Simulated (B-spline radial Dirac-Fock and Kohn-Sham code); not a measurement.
Binding energies of At¹⁸⁺

System: At¹⁸⁺, configuration [Kr] 4d10 4f14 5s2 5p5; nuclear rms radius 5.5391 fm (A = 210).

These are calculated numbers from a radial atomic solver; the model is Dirac-Fock energy differences between relaxed states, corrected for Breit and QED terms. The model has no electron correlation. Energies are counted from the vacuum level. Subshells whose hole state is unreliable or did not converge are left out.

All terms are in eV, carry their sign (relaxation lowers the binding energy) and add up to the binding energy; ⟨r⟩ is the mean radius of the orbital in the initial state.

```csv
subshell,−ε (Koopmans),relaxation,Breit,self-energy,vacuum polarisation,binding energy,⟨r⟩ (bohr)
1s,96784.1,-87.71,-365.36,-249.52,55.87,96137.3,0.015
2s,18026.4,-48.91,-43.58,-38.75,8.26,17903.5,0.064
2p1/2,17320.8,-54.09,-71.93,-2.02,0.69,17193.4,0.052
2p3/2,14716.5,-49.44,-40.68,-3.35,-0.27,14622.8,0.061
3s,4766.5,-24.01,-8.41,-9.06,1.90,4726.9,0.165
3p1/2,4448.9,-25.33,-14.23,-0.68,0.17,4408.9,0.156
3p3/2,3854.1,-22.83,-7.50,-0.86,-0.08,3822.8,0.173
3d3/2,3343.3,-26.08,-6.33,0.62,-0.09,3311.4,0.150
3d5/2,3219.2,-25.22,-4.15,0.29,-0.08,3190.0,0.155
4s,1453.5,-6.84,-1.94,-2.33,0.49,1442.9,0.362
4p1/2,1312.7,-6.89,-3.29,-0.13,0.04,1302.4,0.363
4d3/2,932.8,-5.88,-1.08,0.18,-0.03,926.0,0.396
4d5/2,904.1,-5.51,-0.58,0.10,-0.03,898.1,0.407
4f5/2,606.4,-5.91,-0.05,0.14,-0.02,600.5,0.404
4f7/2,599.5,-5.72,0.17,0.12,-0.02,594.1,0.409
5s,560.9,-0.72,-0.50,-0.60,0.13,559.2,0.749
5p,478.6,-0.60,-0.51,-0.03,0.00,477.5,0.833
```

For the deepest level, K (1s), the Breit terms make up -0.380 % of the binding energy, QED -0.201 % and orbital relaxation -0.091 %.

Spin-orbit splittings: 2p 2570.6 eV, 3p 586.1 eV, 3d 121.4 eV, 4d 27.85 eV, 4f 6.45 eV.

Going to the tabulated ground configuration of the next ion removes an electron from O2,3 (5p), computed at 477.5 eV. NIST lists 481 ± 24 eV as the ionisation energy of this species (theoretical), +3.50 eV from the computed value, within the stated uncertainty.
